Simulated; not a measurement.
`O[SiH]([SiH3])[O][AlH2]` + `CCCCN` → `NCC[CH2][AlH2]` + `CO[SiH](O)[SiH3]`  (formal exchange of groups at the Al–O bond)

Calculated with an electronic-structure code (gas phase, PBE0-D4/def2-TZVP geometries, no zero-point term in ΔE). CCSD(T)/CBS adds triple-zeta CCSD(T) − MP2 to the extrapolated MP2 energy (def2 sets, frozen cores). Functionals use def2-TZVPP. B3LYP here is the variant with VWN-RPA as its local correlation; programs differ in this. One conformer a species, not always the lowest.

```tsv
level	ΔE (eV)
PBE-D4	2.13
B3LYP-D4	2.33
r2SCAN	2.29
PBE0	2.23
HF/def2-TZVPP	2.54
MP2/def2-TZVPP	2.47
CCSD/def2-TZVPP	2.43
SCS-MP2/def2-QZVPP	2.48
```

Q: What does CCSD(T)/CBS give? (An estimate is asked.)

A: Computed: +2.40 eV. The listed levels differ from it by -0.27, -0.07, -0.11, -0.17, 0.14, 0.07, 0.03, 0.08 eV.

Largest T1 diagnostic among the species: 0.013.

In def2-TZVPP, CCSD(T) changes the Hartree–Fock value by −0.15 eV (the triples alone add −0.04 eV) and MP2 changes it by −0.07 eV. From PBE to PBE0 (25 % exact exchange), in def2-TZVPP and without D4, ΔE moves by +0.10 eV.

CCSD(T)/CBS has its own doubt, a few kJ/mol and more with outer-core shells, so smaller differences from it don't rank the levels.

Wall times of runs on species here (12 to 16 atoms): PBE-D4/def2-TZVPP single point (4 runs), 1.8 to 3.7 s each; CCSD(T)/def2-TZVPP single point (4 runs), 2.9 to 18 min each. They ran on 4 threads of Arm Neoverse V1 or Intel Xeon 6975P-C (where recorded). Some hosts were shared with other jobs. The program was a development build.
